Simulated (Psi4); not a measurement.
F$_{7}$Re (SMILES [F][Re]([F])([F])([F])([F])([F])[F]), singlet, geometry from GFN2-xTB (such geometries of metal compounds can be far from the true shape) (core potentials on Re).

Input for Psi4:
```
memory 2 GB

molecule {
0 1
Re    0.00000000    0.00000000    0.00000000
F     0.26548101    1.80612236   -0.29229660
F     0.04380752   -0.28931968   -1.74793913
F    -0.04380752    0.28931968    1.74793913
F    -1.65749255    0.80027314   -0.17400229
F     0.86031045   -1.61084100    0.28818856
F    -1.28986775   -1.31152636    0.18475728
F     1.82156884    0.31597187   -0.00664695
}

set {
  basis def2-sv(p)
}

energy('blyp')
print_variables()
```

Q: Give the number of basis functions at the level BLYP/def2-SV(P) (Psi4).

A: 123

Q: Predict the dipole moment from BLYP/def2-SV(P).

A: 0.00 D

Q: Estimate the total energy that BLYP/def2-SV(P) returns for this input.

A: -776.6446 Eh

Q: What nuclear repulsion energy does BLYP/def2-SV(P) give?

A: 612.8388 Eh
